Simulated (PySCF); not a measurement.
Someone meant to run BHANDHLYP/6-31G in PySCF on C₆H₅ (SMILES [c-]1ccccc1), charge -1, singlet, at a GFN2-xTB geometry (in this run its highest filled SCF level lies above zero, so its values depend strongly on the basis, on diffuse functions most of all).

PySCF was given this input:
```python
from pyscf import gto, scf, dft

mol = gto.Mole()
mol.atom = '''
    C     0.00690819    1.54777118    0.00199343
    C     1.16925305    0.73610076    0.00939670
    C     1.18786957   -0.64949523    0.00779185
    C    -0.00604381   -1.35410703   -0.00174400
    C    -1.19361984   -0.63884368   -0.00945115
    C    -1.16263559    0.74653047   -0.00748717
    H     2.14558513    1.24182245    0.01710623
    H     2.13385969   -1.20186044    0.01395299
    H    -0.01091701   -2.44594132   -0.00315022
    H    -2.14450285   -1.18272485   -0.01702418
    H    -2.13441439    1.26096536   -0.01388279
'''
mol.basis = '6-31g'
mol.charge = -1
mol.verbose = 4
mol.build()

mf = dft.RKS(mol)
mf.xc = '0.5*HF + 0.5*B88 + LYP'
mf.kernel()
```

It wrote (shortened):

```
[INPUT]  6 C     -1.162635590000   0.746530470000  -0.007487170000 AA   -2.197062847772   1.410738131943  -0.014148700748 Bohr   0.0
[INPUT]  7 H      2.145585130000   1.241822450000   0.017106230000 AA    4.054568272639   2.346704325836   0.032326089724 Bohr   0.0
[INPUT]  8 H      2.133859690000  -1.201860440000   0.013952990000 AA    4.032410402349  -2.271187071549   0.026367329719 Bohr   0.0
[INPUT]  9 H     -0.010917010000  -2.445941320000  -0.003150220000 AA   -0.020630158999  -4.622159211557  -0.005953053032 Bohr   0.0
[INPUT] 10 H     -2.144502850000  -1.182724850000  -0.017024180000 AA   -4.052523059849  -2.235026047217  -0.032171037695 Bohr   0.0
[INPUT] 11 H     -2.134414390000   1.260965360000  -0.013882790000 AA   -4.033458633431   2.382879182964  -0.026234670945 Bohr   0.0

nuclear repulsion = 193.973459653439
number of shells = 40
number of NR pGTOs = 152
number of NR cGTOs = 64
basis = 6-31g
ecp = {}

******** <class 'pyscf.dft.rks.RKS'> ********
method = RKS
initial guess = minao
damping factor = 0
level_shift factor = 0
DIIS = <class 'pyscf.scf.diis.CDIIS'>
diis_start_cycle = 1
diis_space = 8
diis_damp = 0
SCF conv_tol = 1e-09
SCF conv_tol_grad = None
SCF max_cycles = 50
direct_scf = True
direct_scf_tol = 1e-13
XC library pyscf.dft.libxc version 7.1.2
    S. Lehtola, C. Steigemann, M. J. T. Oliveira, and M. A. L. Marques,  SoftwareX 7, 1–5 (2018)
XC functionals = 0.5*HF + 0.5*B88 + LYP
Traceback (most recent call last):
  File "input.py", line 24, in <module>
  File "<string>", line 2, in kernel
  File "site-packages/pyscf/scf/hf.py", line 2089, in scf
  File "site-packages/pyscf/dft/rks.py", line 556, in dump_flags
  File "site-packages/pyscf/dft/rks.py", line 367, in dump_flags
  File "site-packages/pyscf/dft/libxc.py", line 301, in xc_reference
  File "site-packages/pyscf/dft/libxc.py", line 1435, in _get_xc
  File "site-packages/pyscf/dft/libxc.py", line 1426, in _get_system_xc
  File "site-packages/pyscf/dft/libxc.py", line 1279, in __init__
  File "site-packages/pyscf/dft/libxc.py", line 686, in parse_xc
  File "site-packages/pyscf/dft/libxc.py", line 637, in parse_token
KeyError: "LibXCFunctional: name 'LYP' not found."
```

Diagnose this run.

The text has no comma between exchange and correlation. The program stops before any SCF cycle: `KeyError: "LibXCFunctional: name 'LYP' not found."`. Mend: '0.5*HF + 0.5*B88, LYP'.
```diff
 mf = dft.RKS(mol)
-mf.xc = '0.5*HF + 0.5*B88 + LYP'
+mf.xc = 'bhandhlyp'
 mf.kernel()
```
The mended run converges to -231.35374 Eh.
